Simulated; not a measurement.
A set of 12 reactions (atomization), with CCSD(T)/CBS values in kJ/mol:

```
                                             reaction      ΔE
                 `BBC(C)=O` → 2 B• + 2 C• + 6 H• + O•  4231.8
`C[O][SnH]([CH3])[NH2]` → 2 C• + 9 H• + N• + O• + Sn•  4840.1
            `OB(F)[SiH3]` → B• + F• + 4 H• + O• + Si•  2942.1
                  `BC(=C)Br` → B• + Br• + 2 C• + 4 H•  2955.6
  `[CH3][Sn]([CH3])([CH3])[CH3]` → 4 C• + 12 H• + Sn•  6152.2
             `CB[Se]CF` → B• + 2 C• + F• + 6 H• + Se•  4018.8
                   `CB(C)C=S` → B• + 3 C• + 7 H• + S•  4647.5
                `O[Si](F)(F)F` → 3 F• + H• + O• + Si•  2754.9
                  `CC(=O)Cl` → 2 C• + Cl• + 3 H• + O•  2791.1
   `NB([SiH3])C[SiH3]` → B• + C• + 10 H• + N• + 2 Si•  5124.4
                            `C[NH]`• → C• + 4 H• + N•  1983.1
      `OC(S)[SiH2]F` → C• + F• + 5 H• + O• + S• + Si•  3520.9
```

Computed with an electronic-structure code on PBE0-D4/def2-TZVP structures; ΔE is electronic, products minus reactants. CBS: MP2 limit from def2 TZ/QZ plus the TZ coupled-cluster correction, frozen cores. This one scheme is used for every species, atoms too. DFT in def2-TZVPP. B3LYP here is the variant with VWN-RPA as its local correlation; programs differ in this. No spin–orbit coupling; open shells (•) take unrestricted orbitals. Spin–orbit coupling would lower the free atoms: a little for B, C, Cl, F, O, S, Si; clearly for Br, Se; strongly for Sn. Elements past krypton have def2 core potentials. For Br, Se, Sn outer-core shells are correlated without core-valence functions, so the limit isn't a true one: a few kJ/mol of doubt a bond, and 10 to 20 or more in all where bonds break to atoms. Scalar relativity is left out up to krypton. One conformer a species, not always the lowest.

Problem. Give the mean, mean absolute and largest difference (level minus CCSD(T)/CBS, kJ/mol) for: PBE-D4, r2SCAN-D4, PBE0-D4, ωB97X-V, ωB97M-V, PBE, r2SCAN, PBE0, B3LYP, SCS-MP2/def2-TZVPP, HF/def2-QZVPP, HF/CBS(def2), MP2/CBS(def2), CCSD/CBS(def2). (An estimate is asked.)

Solution. Computed: 
| level | mean | mean absolute | largest |
| --- | --- | --- | --- |
| PBE-D4 | 68.5 | 69.3 | 154.4 |
| r2SCAN-D4 | 12.8 | 30.0 | 74.7 |
| PBE0-D4 | 2.1 | 38.0 | -83.2 |
| ωB97X-V | 7.3 | 17.2 | 39.3 |
| ωB97M-V | 8.1 | 20.2 | 44.9 |
| PBE | 49.1 | 52.9 | 136.9 |
| r2SCAN | 8.0 | 29.0 | 70.3 |
| PBE0 | -14.3 | 41.2 | -91.7 |
| B3LYP | -31.3 | 39.5 | -86.4 |
| SCS-MP2/def2-TZVPP | -57.9 | 57.9 | -121.8 |
| HF/def2-QZVPP | -1002.7 | 1002.7 | -1525.7 |
| HF/CBS(def2) | -1001.9 | 1001.9 | -1524.7 |
| MP2/CBS(def2) | 55.2 | 56.2 | 134.3 |
| CCSD/CBS(def2) | -54.5 | 54.5 | -71.6 |

The largest T1 diagnostic in the set is 0.019, for `BBC(C)=O` (customary mark 0.02).

CCSD(T)/CBS is a level of theory with its own doubt, and the functionals carry their triple-zeta basis error, so these figures describe this set and don't rank the functionals.

Wall-clock times of runs on species here (6 to 17 atoms): PBE-D4/def2-TZVPP single point (12 runs), 1.2 to 3.7 s each on 2 to 4 threads, plus one NVIDIA H100 GPU for 2 of the runs; r2SCAN-D4/def2-TZVPP single point (12 runs), 2.2 to 7.5 s each on 2 to 4 threads, plus one NVIDIA H100 GPU for 2 of the runs; wB97M-V/def2-TZVPP single point (12 runs), 3 to 17 s each on 2 to 4 threads, plus one NVIDIA H100 GPU for 2 of the runs; wB97X-V/def2-TZVPP single point (12 runs), 2.4 to 23 s each on 2 to 4 threads, plus one NVIDIA H100 GPU for 2 of the runs; PBE0-D4/def2-TZVP relaxation (12 runs), 7.5 s to 3.9 min each on 2 to 4 threads, plus one NVIDIA H100 GPU for 2 of the runs; CCSD(T)/def2-TZVPP single point (12 runs), 5.5 s to 13 min each on 2 to 4 threads, plus one NVIDIA H100 GPU for 2 of the runs. They ran on various AMD EPYC, Arm Neoverse and Intel Xeon processors (where recorded). Some hosts and some GPUs were shared, and the program was a development build.
